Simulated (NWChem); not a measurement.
```
                     SMILES  formula  geometry optimised at
-  ------------------------  -------  ---------------------
A          [CH3][Ag]<-[NH3]   CH6AgN          PBE0/def2-SVP
B              [SiH3][InH2]   InSiH5          PBE0/def2-SVP
C                O[SiH](O)S  SiH4SO2          PBE0/def2-SVP
D  [S]=[Cr]([SH])([SH])=[O]  CrH2S3O    PBE-D3(BJ)/def2-SVP
```

Question: Rank by dipole moment, lowest first, as NWChem gives it at BP86/def2-SVP; def2 core potentials past Kr. Flexible species stand in one conformer each, which need not be the lowest.

Answer: B (0.14 D), C (0.74 D), D (2.61 D), A (6.12 D)
